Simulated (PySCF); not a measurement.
Dipole moment and polarisability of Ga(AsH3)Et3

Ga(AsH3)Et3, C₆H₁₈AsGa.
Cartesian coordinates in Å at the PBE0-D3(BJ)/def2-SVP level; atoms count from 1:
```
atom  x, y, z in Å
Ga1    0.0174    0.0144   -0.5678
As2   -0.0443   -0.0471    2.1859
H3    -1.0796    0.7390    2.9641
H4     1.1437    0.4064    3.0099
H5    -0.2546   -1.3528    2.9245
C6     2.0075   -0.0414   -0.7369
C7     2.6733   -1.2853   -0.1595
H8     2.4378    0.8729   -0.2925
H9     2.2286    0.0336   -1.8180
H10    3.7675   -1.2954   -0.3055
H11    2.5027   -1.3779    0.9280
H12    2.2797   -2.2087   -0.6146
C13   -0.9236    1.7668   -0.7582
C14   -0.2039    2.9559   -0.1314
H15   -1.9471    1.6752   -0.3550
H16   -1.0560    1.9377   -1.8427
H17   -0.7408    3.9098   -0.2749
H18   -0.0746    2.8322    0.9588
H19    0.8070    3.0887   -0.5498
C20   -1.0256   -1.6681   -0.8358
C21   -2.4424   -1.6479   -0.2724
H22   -0.4584   -2.5245   -0.4316
H23   -1.0616   -1.8378   -1.9281
H24   -2.9997   -2.5792   -0.4743
H25   -2.4495   -1.5110    0.8237
H26   -3.0375   -0.8202   -0.6915
```

Level: PBE0/def2-SVPD (PySCF), static field, nuclei fixed, core orbitals frozen in the response. The polarisability tensor in these axes (au):

```
x   139.87  -0.01   0.03
y    -0.01 139.72   0.06
z     0.03   0.06 137.35
```

**Question.** Diagonalise the tensor; give its mean and Δα, where Δα² is half the sum of the squared differences of the eigenvalues.

**Answer.** Principal values 137.35, 139.72 and 139.87 au; mean 138.98 au = 20.59 Å³ = 22.91 × 10⁻⁴⁰ C²·m²/J; Δα = 2.45 au (2 % of the mean).

**Question.** What is the dipole moment, and where does it point?

**Answer.** (-0.05, -0.05, 2.23) D, 2.23 D in size, pointing from the negative to the positive side. Measured along this direction, the outermost atoms are H9, H16 and H23 at the negative end and H4, H3 and H5 at the positive end.

**Question.** Orientational against electronic polarisability at 400 K (dilute gas, rigid molecules)?

**Answer.** In Gaussian units μ²/3kT = 30.07 Å³ against 20.59 Å³, a ratio of 1.46; the Debye molar polarisation (4π/3)N_A(α + μ²/3kT) is 127.8 cm³/mol, leaving out the vibrational part.

**Question.** Sum over states: ᾱ = Σ f/ω², ω in Eh. What share falls to these 15 lowest TDDFT singlets (eV, f)? 5.43, 0.0061; 5.43, 0.0062; 5.49, 0.0017; 5.53, 0.0054; 5.54, 0.0050; 5.58, 0.0165; 5.81, 0.0083; 5.82, 0.0081; 6.68, 0.0702; 6.79, 0.0186; 6.79, 0.0184; 6.80, 0.0289; 6.82, 0.0934; 6.86, 0.0340; 6.86, 0.0336.

**Answer.** They add up to 6.13 au, 4.4 % of the 138.98 au; the largest single term is 1.49 au, from the state at 6.82 eV. Terms in order: 0.15, 0.16, 0.04, 0.13, 0.12, 0.39, 0.18, 0.18, 1.16, 0.30, 0.30, 0.46, 1.49, 0.54, 0.53 au. Higher excitations give the rest. The strengths listed sum to 0.354.

**Question.** Refractivity n − 1 of an ideal gas of it at 350 K and 1 atm, from the electronic α?

**Answer.** N = p/kT = 2.0968 × 10¹⁹ cm⁻³, so n − 1 = 2π × N × 20.59 × 10⁻²⁴ cm³ = 2713 × 10⁻⁶ at long wavelengths, for an ideal gas.

Geometry: PBE0-D3(BJ)/def2-SVP, one conformer, isolated molecule. The calculation is non-relativistic, for gallium and arsenic too.

These values come from a run that also computed excited states. On an Intel Xeon Platinum 8175M at 2.50 GHz with 2 threads, shared host with 32 logical CPUs at a one-minute load of 29, this took 3.9 min wall, 8.6 min CPU (with the writing of density and orbital grids) and 2.3 GiB of memory at its peak.
